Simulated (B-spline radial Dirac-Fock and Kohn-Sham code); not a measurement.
## X-ray lines that fill the 2p1/2 vacancy in Rf³⁺

System: the Rf³⁺ ion, configuration 1s2 2s2 2p6 3s2 3p6 3d10 4s2 4p6 4d10 4f14 5s2 5p6 5d10 5f14 6s2 6p6 7s1 (predicted ground configuration).

Level of theory: a relativistic independent-particle model: LDA orbitals of the hole state, radiative multipoles to third order, Auger rates from the Coulomb interaction with a continuum orbital, Dirac-Fock energies; an atomic code on a B-spline grid.

```csv
line,multipole,energy (eV),width (meV),share (%)
L2-L3,M1,7101.3,1.95,0.0250
Lη (L2-M1),E1,21780.7,170,2.17
L2-M3,E2,23941.8,10.8,0.138
Lβ1 (L2-M4),E1,24644.4,5770,73.9
Lγ5 (L2-N1),E1,27703.5,48.5,0.621
L2-N3,E2,28393.5,3.56,0.0456
Lγ1 (L2-N4),E1,28730.7,1440,18.4
L2-N6,E2,29257.6,12.0,0.154
L2-O1,E1,29426.6,13.9,0.178
Lγ6 (L2-O4),E1,29780.7,332,4.25
L2-P1,E1,–,2.95,0.0378
L2-O6,E2,29954.9,2.06,0.0264
```

The listed lines hold 100.0 % of the radiative rate. A dash stands for an energy that rests on an unreliable hole state. The radiative width is 7.81 eV in the length form and 8.03 eV in the velocity form; the two differ because the transition energies are not eigenvalue differences of the potential that gave the orbitals.

Values without a named source are computed, but for edge energies of neutral atoms, which are taken from tables.
